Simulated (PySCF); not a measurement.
HFSeZn (SMILES [F][Zn][SeH]), singlet, geometry from GFN2-xTB (such geometries of metal compounds can be far from the true shape).

Input for PySCF:
```python
from pyscf import gto, scf, dft, solvent

mol = gto.M(
    atom='''
Zn    0.87618509   -0.21829903    0.36829765
F     1.30075578   -1.87069444    0.21639013
Se   -1.08820505    0.62834102   -0.38111328
H    -0.99338304    2.02162599   -0.03858938
''',
    basis='6-31g',
    verbose=4,
)

mf = dft.RKS(mol)
mf.xc = 'pbe0'
mf = mf.PCM()
mf.with_solvent.method = 'IEF-PCM'
mf.with_solvent.eps = 46.826
mf.with_solvent.r_probe = 0.5
mf.kernel()
mf.analyze()
```

Problem. What does this run give for the nuclear repulsion energy, number of basis functions, total energy, HOMO-LUMO gap?

Solution. 
The nuclear repulsion energy is 386.6667 Eh and the number of basis functions comes out as 65. The total energy comes out as -4280.097556 Ha. The HOMO-LUMO gap comes out as 5.09 eV.
